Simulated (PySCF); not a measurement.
C2H7FSi3, SMILES [SiH2](F)C#C[SiH2][SiH3]. Heavy atoms are numbered as in [F:1][SiH2:2][C:3]#[C:4][SiH2:5][SiH3:6]. Hydrogens are named by the atom that carries them.

Coordinates come from a PBE-D3(BJ)/def2-SVP optimisation. The structure was generated by enumeration, and PubChem lists no compound with its InChIKey, so it may never have been made.

The numbers are results of CAM-B3LYP/def2-TZVP (PySCF), not measurements.

Atomic charges (e), one atom of each kind:

```
atom        Löwdin  meta-Löwdin
----------  ------  -----------
F1           -0.03        -0.51
Si2 (SiH2)    0.24   (withheld)
C3           -0.19   (withheld)
C4           -0.18        -0.24
Si5 (SiH2)    0.19         0.42
Si6 (SiH3)    0.15   (withheld)
H on Si2     -0.03        -0.10
H on Si5     -0.02        -0.08
H on Si6     -0.03   (withheld)
```

Q: Fill in the missing entries. (Estimate from the structure and the level; the computed values follow.)

A: 
- Si2 (SiH2), meta-Löwdin: 0.98
- C3, meta-Löwdin: -0.30
- Si6 (SiH3), meta-Löwdin: 0.25
- H on Si6, meta-Löwdin: -0.07

Q: Give the Mayer and Wiberg (Löwdin basis) orders of the bonds. (The exact figures need the calculation; the answer reports its results.)

A: 
```json
[
 {"bond": "F1–Si2", "Mayer": "1.07", "Wiberg": "1.67"},
 {"bond": "Si2–C3", "Mayer": "0.96", "Wiberg": "1.18"},
 {"bond": "C3–C4", "Mayer": "2.69", "Wiberg": "2.82"},
 {"bond": "C4–Si5", "Mayer": "0.94", "Wiberg": "1.19"},
 {"bond": "Si5–Si6", "Mayer": "0.94", "Wiberg": "1.11"}
]
```
